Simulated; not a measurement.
Species: Pt II. Configuration: [Xe] 4f14 5d9 (the NIST ground configuration). Method: Dirac Kohn-Sham, BLYP, spin-unpolarised, spherical densities, point nucleus; open shells fill j = l - 1/2 first; computed with a radial shooting solver on a logarithmic mesh with Libxc functionals.

Spin-orbit splittings of the eigenvalues, e(l+1/2) - e(l-1/2), with zeta = 2 splitting/(2l+1) and mean radii in bohr:

shell  occ.  splitting (eV)  zeta (eV)  <r> j=l-1/2  <r> j=l+1/2
2p        6            1730       1153      0.05906      0.06749
3p        6           380.2      253.5       0.1768       0.1923
3d       10           81.94      32.78       0.1676       0.1723
4p        6           90.59      60.40       0.4179       0.4518
4d       10           16.84      6.736       0.4618       0.4730
4f       14           3.454     0.9868       0.5127       0.5201
5p        6           14.95      9.968        1.035        1.136
5d        9           1.365     0.5460        1.613        1.687
6p        0          0.9391     0.6261        3.469        3.826

Timing: the calculation behind this took 0.32 s on one thread (processor not recorded).
